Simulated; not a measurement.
PBE against PBE0 for tetrasilane (SMILES [SiH3][SiH2][SiH2][SiH3]), multiplicity 1. Each level is taken at its own relaxed geometries (where no basis is named, def2-TZVP; DFT functionals carry a dispersion term only where D3 is named).

The structure compared is the lowest at PBE0 among those that both levels reach and that pass the checks made (modes over 15 cm⁻¹, clear bonding, no singlet with degenerate open orbitals and, where defined, T1 under 0.022 for singlets or 0.03 for open shells and <S²> within 0.1 of the pure value). Its geometry at PBE0:

```xyz
14

Si     1.9603    -1.8261     1.3033
Si     1.0056     0.1820     0.5712
Si    -1.0093    -0.1822    -0.5661
Si    -1.9600     1.8257    -1.3037
H      3.2423    -1.5801     2.0176
H      1.0257    -2.5226     2.2275
H      2.2259    -2.7135     0.1393
H      1.9574     0.8847    -0.3356
H      0.7516     1.0695     1.7417
H     -1.9626    -0.8818     0.3416
H     -0.7558    -1.0723    -1.7346
H     -1.0220     2.5204    -2.2261
H     -3.2402     1.5801    -2.0217
H     -2.2284     2.7152    -0.1417
```
Charge 0, spin multiplicity 1.

```
quantity                                                                                                                                       PBE   PBE0  PBE − PBE0
-------------------------------------------------------------------------------------------------------------------------------------------  -----  -----  ----------
Cs saddle (mode on H atoms) above the C2h minimum (kcal/mol)                                                                                   0.9    1.0         0.0
[SiH3][SiH2][SiH2][SiH3] (C2) above [SiH3][SiH2][SiH2][SiH3] (C2h) [another conformation, Si–Si–Si–Si torsions 61° against 180°] (kcal/mol)    0.2    0.2         0.0
mean Si–H bond (Å)                                                                                                                           1.498  1.489      +0.009
mean Si–Si bond (Å)                                                                                                                          2.350  2.341      +0.009
highest mode (cm⁻¹)                                                                                                                           2170   2229         -60
harmonic zero-point energy (kcal/mol)                                                                                                        50.67  52.30       -1.63
```

Energy differences are electronic, without zero-point terms. The ab initio and DFT runs are restricted. Only some starts were tried; other isomers or loose complexes may lie lower. Modes are matched by rank, not by symmetry. 

PBE0 is itself an approximate functional, so these are differences between two approximations. Differences are taken before rounding.
Bonds are judged by distance (1.2 times the sum of covalent radii, 1.32 for bridging hydrogen, 1.5 where pieces are held stiffly; atoms across a flat four-ring of two O, N, S or halogen bridges, and doubly bridged s-block atoms, are not joined).
